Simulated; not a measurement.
Numerical settings for the thorium ion Th2+, [Rn] 5f1 6d1. Calculated with a radial shooting solver on a logarithmic mesh with Libxc functionals: scalar-relativistic Kohn-Sham, PBEsol, spin-polarised, spherical densities, finite nucleus; open shells are filled with parallel spins first (spin-orbit coupling, left out, can overturn this in heavy ions); Fermi nuclear charge, rms radius 5.7848 fm. The defaults (mesh step 0.008 in ln r, mesh end at 40 bohr or more with all orbitals vanishing there, Anderson mixing 0.5 over 9 steps, residual threshold near 1e-9 with the energy settled to 1e-9 hartree or 1e-11 of itself, here a cap of 63 iterations) give E = -26426.265 hartree and 5f at -14.076 eV in 15 iterations. Run on one thread of a shared host, so times are rough (Intel(R) Xeon(R) Platinum 8488C): 0.38 s of CPU time, 0.38 s wall, 15 iterations on 2299 mesh points. Changes against that run (0 stands for a change within the tolerance of the run):

| setting | iterations | converged | E (mhartree) | e(5f) (meV) | CPU (s) |
|---|---|---|---|---|---|
| mesh step in ln r 0.012 | 15 | yes | 0 | 0 | 0.29 |
| mesh step in ln r 0.05 | 15 | yes | +0.411 | -0.0557 | 0.09 |
| mesh step in ln r 0.005 | 15 | yes | 0 | 0 | 0.65 |
| mesh end (bohr) 12 | 15 | yes | 0 | +0.0802 | 0.39 |
| mesh end (bohr) 20 | 15 | yes | 0 | 0 | 0.38 |
| residual threshold 0.01 | 10 | yes | 0 | +0.703 | 0.31 |
| residual threshold 1e-13 | 25 | yes | 0 | 0 | 0.53 |
| mixing 1 | 12 | yes | 0 | 0 | 0.35 |
| linear mixing, mixing 1 | 63 | no | +9.32e+04 | -2.35e+05 | 3.8 |
| linear mixing, mixing 0.2 | 63 | no | 0 | -0.00305 | 1.4 |
| mixing history 2 | 21 | yes | 0 | 0 | 0.68 |
| iteration cap 8 | 8 | no | -0.00474 | +3.34 | 0.35 |

No run marked as converged misses the energy by more than 1 mhartree. A mesh that ends early acts as a hard wall.
